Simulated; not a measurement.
Born–Oppenheimer molecular dynamics of BClFH₄N (8 atoms, charge 0, multiplicity 1). It starts at the highest image of a converged band. Of that band: Neighbouring images differ by up to 1.3 eV, so the band resolves the path poorly. A vibrational analysis at the climbing image gives one clearly imaginary mode, 1259i cm⁻¹: a first-order saddle point.

The calculation used an electronic-structure code, RKS PBE/cc-pVDZ.

```yaml
ensemble: NVE (velocity Verlet)
time_step: 0.5 fs
steps_asked: 200
starting_velocities_drawn_for: 300 K
seed: 6031
```

Frames 1 fs apart, positions in Å.

Velocities at 25 fs (Å/ps):

```
B -4.37 15.63 -16.69
N -0.48 9.32 4.16
H 3.13 -34.23 2.89
H -25.64 -36.37 -1.32
F 4.59 -5.55 1.92
Cl -0.41 -2.15 1.70
H -3.48 31.91 -27.17
H 7.32 -78.21 50.84
```

```xyz
8
Properties=species:S:1:pos:R:3 time_fs=25 energy_less_start_eV=-0.932 T=1500
B -0.014 0.285 0.029
N -0.181 0.263 1.815
H -1.110 -0.091 2.184
H 0.574 -0.141 2.396
F 1.256 -0.179 -0.235
Cl -1.605 -0.646 -0.433
H -0.268 1.517 -0.338
H -0.162 1.151 2.408
8
Properties=species:S:1:pos:R:3 time_fs=26 energy_less_start_eV=-0.876 T=1428
B -0.019 0.302 0.012
N -0.182 0.272 1.820
H -1.102 -0.127 2.183
H 0.549 -0.184 2.392
F 1.260 -0.184 -0.234
Cl -1.605 -0.649 -0.431
H -0.269 1.542 -0.361
H -0.156 1.075 2.453
8
Properties=species:S:1:pos:R:3 time_fs=27 energy_less_start_eV=-0.819 T=1357
B -0.025 0.320 -0.004
N -0.183 0.281 1.826
H -1.086 -0.164 2.173
H 0.527 -0.237 2.381
F 1.264 -0.190 -0.232
Cl -1.605 -0.651 -0.429
H -0.263 1.554 -0.379
H -0.151 1.016 2.491
8
Properties=species:S:1:pos:R:3 time_fs=28 energy_less_start_eV=-0.840 T=1383
B -0.030 0.340 -0.021
N -0.185 0.289 1.832
H -1.062 -0.201 2.154
H 0.507 -0.300 2.361
F 1.268 -0.196 -0.229
Cl -1.605 -0.653 -0.428
H -0.252 1.552 -0.390
H -0.148 0.984 2.532
8
Properties=species:S:1:pos:R:3 time_fs=29 energy_less_start_eV=-0.907 T=1467
B -0.036 0.360 -0.037
N -0.186 0.296 1.839
H -1.036 -0.236 2.126
H 0.490 -0.367 2.330
F 1.270 -0.201 -0.227
Cl -1.604 -0.655 -0.426
H -0.236 1.538 -0.396
H -0.146 0.981 2.579
8
Properties=species:S:1:pos:R:3 time_fs=30 energy_less_start_eV=-0.892 T=1447
B -0.042 0.381 -0.053
N -0.188 0.300 1.846
H -1.013 -0.268 2.090
H 0.473 -0.431 2.286
F 1.272 -0.207 -0.225
Cl -1.604 -0.658 -0.424
H -0.216 1.520 -0.399
H -0.145 0.994 2.627
8
Properties=species:S:1:pos:R:3 time_fs=31 energy_less_start_eV=-0.760 T=1279
B -0.046 0.400 -0.069
N -0.189 0.303 1.854
H -0.998 -0.297 2.050
H 0.457 -0.486 2.230
F 1.272 -0.212 -0.222
Cl -1.603 -0.660 -0.423
H -0.195 1.503 -0.400
H -0.145 1.012 2.667
8
Properties=species:S:1:pos:R:3 time_fs=32 energy_less_start_eV=-0.606 T=1082
B -0.049 0.417 -0.083
N -0.188 0.306 1.864
H -0.995 -0.320 2.008
H 0.442 -0.526 2.165
F 1.271 -0.216 -0.220
Cl -1.602 -0.662 -0.421
H -0.173 1.499 -0.404
H -0.147 1.024 2.694
8
Properties=species:S:1:pos:R:3 time_fs=33 energy_less_start_eV=-0.538 T=995
B -0.051 0.432 -0.096
N -0.187 0.307 1.874
H -1.004 -0.335 1.963
H 0.429 -0.549 2.094
F 1.269 -0.220 -0.217
Cl -1.600 -0.664 -0.419
H -0.153 1.514 -0.412
H -0.149 1.024 2.703
8
Properties=species:S:1:pos:R:3 time_fs=34 energy_less_start_eV=-0.568 T=1032
B -0.052 0.443 -0.107
N -0.186 0.308 1.885
H -1.021 -0.339 1.919
H 0.422 -0.555 2.021
F 1.265 -0.224 -0.215
Cl -1.598 -0.666 -0.417
H -0.135 1.548 -0.426
H -0.152 1.009 2.696
8
Properties=species:S:1:pos:R:3 time_fs=35 energy_less_start_eV=-0.606 T=1079
B -0.051 0.451 -0.117
N -0.185 0.307 1.896
H -1.043 -0.328 1.877
H 0.421 -0.545 1.951
F 1.260 -0.227 -0.213
Cl -1.596 -0.668 -0.416
H -0.117 1.595 -0.443
H -0.155 0.983 2.678
8
Properties=species:S:1:pos:R:3 time_fs=36 energy_less_start_eV=-0.568 T=1031
B -0.049 0.457 -0.126
N -0.184 0.304 1.906
H -1.066 -0.301 1.838
H 0.430 -0.524 1.886
F 1.254 -0.230 -0.210
Cl -1.594 -0.669 -0.414
H -0.101 1.646 -0.461
H -0.156 0.953 2.660
```

Of the whole run (100 fs, mean temperature of the second half 1237 K): The conserved energy stayed within 0.41 meV per atom of its start (net change 0.14 meV per atom), so the integration is sound. The kinetic energy rose, since the run started high on the potential surface and went downhill. It ends in pieces (BClFH + H3N), so much of that is their flight and rotation, not heat. A run of 0.1 ps of so small a system gives no equilibrium averages. The orbitals stay closed-shell, which can raise the energy where a bond breaks towards radicals; this wasn't checked here.

Time of the run: 7.7 min on 1 thread of Arm Neoverse V1, with other jobs on the host, peak memory 0.11 GiB.
